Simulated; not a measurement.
Computed with an electronic-structure code on PBE0-D4/def2-TZVP structures; ΔE is electronic, products minus reactants. CBS: MP2 limit from def2 TZ/QZ plus the TZ coupled-cluster correction, frozen cores. This one scheme is used for every species. Functionals use def2-TZVPP. Open shells (•) are unrestricted, without spin–orbit coupling. For Ge outer-core shells are correlated without core-valence functions, which leaves a few kJ/mol of doubt a bond. Scalar relativity is left out up to krypton. One conformer a species, not always the lowest.

Consider the homolysis of the Ge–O bond: `[CH3][GeH]([OH])[Cl]` → `[CH3][GeH][Cl]`• + `[OH]`•.

```
             level  ΔE (eV)  difference from CCSD(T)/CBS
       LDA (SPW92)     5.45                         0.61
         revPBE-D4     4.45                        -0.39
         r2SCAN-D4     4.54                        -0.30
            B97M-V     4.64                        -0.20
            B2PLYP     4.62                        -0.22
               PBE     4.59                        -0.25
           r2SCANh     4.48                        -0.36
     HF/def2-TZVPP     3.29                        -1.55
    MP2/def2-TZVPP     5.04                         0.20
SCS-MP2/def2-QZVPP     4.98                         0.14
       CCSD(T)/CBS     4.84                            0
```

Largest T1 diagnostic among the species: 0.012.

From r2SCAN to r2SCAN0 (25 % exact exchange), in def2-TZVPP and without D4, ΔE moves by −0.11 eV: exact exchange takes away binding that semilocal exchange gives to molecules. Leaving LDA and LC-ωPBE aside and taking each functional with its dispersion term where it has one, the values, not all of them listed here, spread over 0.37 eV, from BHLYP-D4 to ωB97X-V. LDA lies +0.85 eV from PBE without D4, its usual overbinding. In def2-TZVPP, CCSD(T) changes the Hartree–Fock value by +1.43 eV (the triples alone add +0.11 eV) and MP2 changes it by +1.75 eV; breaking electron pairs costs correlation energy, which Hartree–Fock lacks.

CCSD(T)/CBS has its own doubt, a few kJ/mol and more with outer-core shells, so smaller differences from it don't rank the levels.

Wall times of runs on species here (2 to 9 atoms): LC-wPBE/def2-TZVPP single point (2 runs), 0.4 to 2.2 s each on 2 to 4 threads; PBE-D4/def2-TZVPP single point (3 runs), 0.61 to 2.4 s each on 2 to 4 threads; BHLYP-D4/def2-TZVPP single point (3 runs), 0.45 to 3.4 s each on 2 to 4 threads; wB97X-V/def2-TZVPP single point (3 runs), 0.86 to 7.5 s each on 2 to 4 threads; MP2/def2-QZVPP single point (2 runs), 15 to 18 s each on 4 threads; CCSD(T)/def2-TZVPP single point (3 runs), 1.1 s to 2.4 min each on 2 to 4 threads. They ran on AMD EPYC 7R13 or Arm Neoverse V2 (where recorded). Some hosts were shared, and the program was a development build.
